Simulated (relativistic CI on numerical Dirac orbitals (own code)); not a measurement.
## What each ingredient does to the levels of Lr³⁺

Base calculation: Dirac-Coulomb-Breit CI, separate exchange-only KLI orbitals for each configuration, a model potential for QED, valence Slater integrals scaled by 0.85, P86 correlation energy added to each configuration.

Configuration list (outside the closed core [Xe] 4f14 5d10 6s2): 5f14 6p6, 5f13 6p6 7s, 5f13 6p6 6d, 5f14 6p5 6d, 5f13 6p6 7p, 5f13 6p6 5g, 5f13 6p6 8s, 5f13 6p6 7d, 5f13 6p6 6f, 5f14 6p5 6f, 5f13 6p6 8p, 5f14 6p5 7s, 5f13 6p6 9s, 5f13 6p6 8d, 5f13 6p6 7f, 5f13 6p6 9p, 5f14 6p5 7p, 5f14 6p5 8s, 5f14 6p5 7d. Double excitations out of closed p, d and f shells are left out; levels of such configurations are missing from the list, as are those of other unlisted configurations, and high levels can miss mixing partners.

Variants: (1) valence Slater integrals scaled by 0.75; (2) Slater integrals left unscaled; (3) only the first 3 configurations; (4) non-relativistic limit. Shifts of the energy above 5f14 6p6 1S_0, in cm⁻¹, for the lowest level and the first level of each name with at least 55 % of one term (blank where a level changes its place among those of its configuration and J or its character, or is not in the variant):

| Level | Base | Δ(1) | Δ(2) | Δ(3) | Δ(4) |
| --- | --- | --- | --- | --- | --- |
| 5f14 6p6 1S_0 | 0.0 | 0.0 | 0.0 | 0.0 | 0.0 |
| 5f13 6p6 6d 3P°_2 | 90476.4 | +1155.6 | -1773.0 | -317.5 | +86660.8 |
| 5f13 6p6 7s 3F°_4 | 98510.4 | +265.1 | -432.5 | -464.3 | +138010.5 |
| 5f13 6p6 6d 3H°_6 | 101217.1 | +402.8 | -604.1 | -720.6 | +82388.7 |
| 5f13 6p6 6d 3P°_1 | 103417.9 | +654.8 | -1113.3 | +127.6 | +73719.4 |
| 5f13 6p6 6d 3G°_5 | 107765.4 | -369.2 | +547.6 | -695.5 |  |
| 5f13 6p6 6d 3H°_4 | 115742.5 | +372.1 |  |  |  |
| 5f13 6p6 6d 3P°_0 | 116573.4 | +977.5 | -1491.1 | -187.9 | +60563.9 |
| 5f13 6p6 7s 3F°_2 | 120858.5 | -2.9 | -10.8 | -684.3 | +115662.4 |
| 5f13 6p6 6d 3D°_1 | 122337.1 | +166.4 | -229.7 | -596.4 | +64277.2 |
| 5f13 6p6 6d 3G°_3 | 122914.3 | -427.1 | +651.3 | -643.4 | +68079.9 |
| 5f13 6p6 6d 1P°_1 | 125172.8 | -744.8 | +1030.1 | +5307.6 | +64773.7 |
| 5f13 6p6 7p 3D_3 | 148954.9 | +159.1 | -247.6 |  | +122120.6 |
| 5f13 6p6 7p 3G_5 | 169337.2 | +121.1 | -182.9 |  | +102797.7 |

Correlation outside the listed configurations is missing or only estimated: errors of thousands of cm⁻¹ between configurations and terms are usual at this charge. Rates and lifetimes follow the computed energies and can be off by large factors. The fine structure of a lone outer electron comes out too small, for d and f at times inverted, and misplaced configurations move strength between like terms.

Ionisation energy from the two ground configurations alone: base 43.12 eV. The NIST ASD value (semi-empirical) is 43.6 eV.

LS names give the leading component of a level, which can be under half, so a name can repeat, a term be missing and a line seem to break the LS rules.

Timing: 5 timed runs behind this took 0.53 to 4 s of wall time each (median 4 s), on one thread of AMD EPYC 7R43 (Zen 3). The hosts were shared with other jobs, which can slow a run.
